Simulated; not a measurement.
Task: These are the eigenvalues of the occupied orbitals of an atom or ion with whole-number occupations (eV). All-electron calculation, scalar-relativistic Kohn-Sham, r2SCAN, spin-polarised, spherical densities, finite nucleus; meta-GGA in the generalised Kohn-Sham scheme; Fermi nuclear charge, rms radius of each element as measured or else 0.836 A^(1/3) + 0.57 fm. Program: a radial shooting solver on a logarithmic mesh with Libxc functionals.

| orbital | eigenvalue |
|---|---|
| 1s up | -160478.5 |

Which element is it, and in what charge state? The configuration may be excited. Open shells, if any, are filled with parallel spins first.

Result: Z = 100, fermium, charge +99: Fm99+ in 1s1. The 1s level, -5897.5 hartree, gives Z - s = 108.6 by -(Z - s)^2/2, which with screening and relativity narrows Z to a few neighbours, and with so few levels the electron count can be read from the list.

Time and hardware: the calculation behind this took 0.03 s on one thread (processor not recorded).
